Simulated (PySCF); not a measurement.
Al(H)2(F)(OH2) (AlFH4O), SMILES O.[F][AlH2] (of its parts, which are bonded in the computed structure), neutral, multiplicity 1. Atoms are numbered in the order given.

```xyz
7

Al     0.4728    -0.5418    -0.0597
H      1.0595    -0.9208     1.3718
H      1.3116    -0.7042    -1.3918
F     -1.1934    -0.6840    -0.2329
O      0.2914     1.4359     0.2113
H     -0.6540     1.6118     0.1072
H      0.5457     1.7255     1.0947
```
Charge 0, spin multiplicity 1.

Geometry: PBE0-D3(BJ)/def2-TZVP.

These are TDA-B3LYP/def2-SVPD (PySCF) values and carry that method's errors.

Vertical excitations. Isolated molecule, no solvent.

Problem. List the lowest excited states. (Estimate from the structure and the level; the computed values follow.)

Solution. 
| state | energy (eV) | λ (nm) | f | main pairs |
|---|---|---|---|---|
| S1 | 5.65 | 219 | 0.003 | HOMO→LUMO 99 % |
| S2 | 6.88 | 180 | 0.001 | HOMO→LUMO+1 96 % |
| S3 | 7.41 | 167 | 0.116 | HOMO−1→LUMO 99 % |
| S4 | 7.67 | 162 | 0.071 | HOMO→LUMO+2 96 % |
| S5 | 7.83 | 158 | 0.038 | HOMO→LUMO+3 86 % |
| S6 | 8.02 | 155 | 0.186 | HOMO→LUMO+4 93 % |
| S7 | 8.39 | 148 | 0.005 | HOMO−2→LUMO 89 % |
| S8 | 8.56 | 145 | 0.006 | HOMO−3→LUMO 90 % |
| S9 | 8.77 | 141 | 0.098 | HOMO−1→LUMO+1 68 %, HOMO→LUMO+5 13 % |
| S10 | 8.85 | 140 | 0.062 | HOMO→LUMO+5 83 % |
| T1 | 5.48 | 226 | 0 | HOMO→LUMO 96 % |
| T2 | 6.44 | 192 | 0 | HOMO→LUMO+1 91 % |
| T3 | 7.03 | 176 | 0 | HOMO−1→LUMO 53 %, HOMO→LUMO+3 31 %, HOMO→LUMO+4 9 % |
| T4 | 7.04 | 176 | 0 | HOMO→LUMO+3 45 %, HOMO−1→LUMO 37 % |
Triplets are in the Tamm–Dancoff approximation.
